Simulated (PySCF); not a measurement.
Butyl vinyl ether, C₆H₁₂O.
Structure used (PBE0-D3(BJ)/def2-SVP), in Å, numbered top down from 1:
```
atom  x, y, z in Å
C1     4.358    0.337   -0.241
C2     3.714   -0.611    0.451
O3     2.394   -0.747    0.641
C4     1.545    0.212    0.057
C5     0.115   -0.128    0.409
C6    -0.889    0.852   -0.182
C7    -2.329    0.517    0.169
H8     3.852    1.153   -0.759
H9     5.446    0.299   -0.294
H10    4.255   -1.416    0.958
H11    1.688    0.220   -1.041
H12    1.810    1.222    0.424
H13   -0.102   -1.151    0.058
H14    0.019   -0.152    1.508
H15   -0.652    1.873    0.166
H16   -0.772    0.877   -1.280
H17   -3.032    1.239   -0.272
H18   -2.606   -0.485   -0.197
H19   -2.485    0.523    1.259
```

Computed with PySCF at B3LYP/def2-SVPD, non-relativistic, on one gas-phase PBE0-D3(BJ)/def2-SVP geometry that isn't relaxed in the solvent. The solvent is an IEF-PCM continuum (van der Waals radii × 1.2), and excitations are vertical TDDFT with non-equilibrium linear response and a frozen core. The model holds no explicit solvent molecules, cavitation or dispersion.

Gas-phase singlets (H = HOMO, L = LUMO):

| state | E (eV) | λ (nm) | f | leading configurations |
| --- | --- | --- | --- | --- |
| S1 | 6.150 | 202 | 0.034 | H→L 75%, H→L+2 22% |
| S2 | 6.473 | 192 | 0.005 | H→L+3 71%, H→L 12%, H→L+2 11% |
| S3 | 6.603 | 188 | 0.008 | H→L+2 60%, H→L+3 21%, H→L 12% |
| S4 | 7.015 | 177 | 0.321 | H→L+1 93% |
| S5 | 7.185 | 173 | 0.001 | H→L+4 86% |

Q: How does the list change in chloroform (ε = 4.711)?

A: 
```
state  E (eV)  λ (nm)      f           leading configurations  change by rank (eV)
   S1   6.265     198  0.056             H→L+1 66%, H→L+2 32%               +0.115
   S2   6.614     187  0.000  H→L+3 61%, H→L+2 18%, H→L+1 16%               +0.141
   S3   6.783     183  0.013  H→L+2 43%, H→L+3 32%, H→L+1 16%               +0.180
   S4   6.849     181  0.394                          H→L 94%               -0.166
   S5   7.340     169  0.000                        H→L+4 83%               +0.155
```

Q: What are the lowest 5 singlets in acetonitrile (ε = 35.69)?

A: 
```tsv
state	E (eV)	λ (nm)	f	leading configurations	change by rank (eV)
S1	6.307	197	0.053	H→L+1 69%, H→L+2 30%	+0.157
S2	6.683	186	0.002	H→L+3 59%, H→L+2 23%, H→L+1 14%	+0.210
S3	6.848	181	0.014	H→L+2 40%, H→L+3 35%, H→L+1 16%	+0.245
S4	6.881	180	0.383	H→L 94%	-0.134
S5	7.395	168	0.000	H→L+4 83%	+0.210
```

Q: The ground-state energy changes by -0.126 eV from gas to acetonitrile. By how much does the total energy of gas-phase S1 change?

A: E(S1) = E(S0) + excitation energy, so it changes by -0.126 + 0.157 = +0.031 eV: it isn't lowered at all, while the ground state is. This is the vertical state, with the slow part of the continuum still set for S0.

Q: How do the frontier levels move from gas to acetonitrile?

A: 
```csv
orbital,gas (eV),solvent (eV),change (eV)
LUMO+2,0.81,0.93,+0.12
LUMO+1,0.59,0.66,+0.07
LUMO,0.44,0.52,+0.08
HOMO,-6.47,-6.55,-0.08
HOMO-1,-8.98,-8.76,+0.22
HOMO-2,-9.14,-9.06,+0.08
HOMO-3,-9.34,-9.18,+0.16
```

The HOMO–LUMO gap goes from 6.91 to 7.07 eV. Rows go by rank; for LUMO, LUMO+1 and LUMO+2 the atom shares or the degeneracy differ between the runs, so the row needn't follow one orbital.

Run times: 3 timed runs behind this (TDDFT B3LYP/def2-SVPD; inputs of 19 atoms) took 38 to 87 s of wall time each, on one thread of Arm Neoverse V1 (where recorded). Some hosts were shared with other jobs.
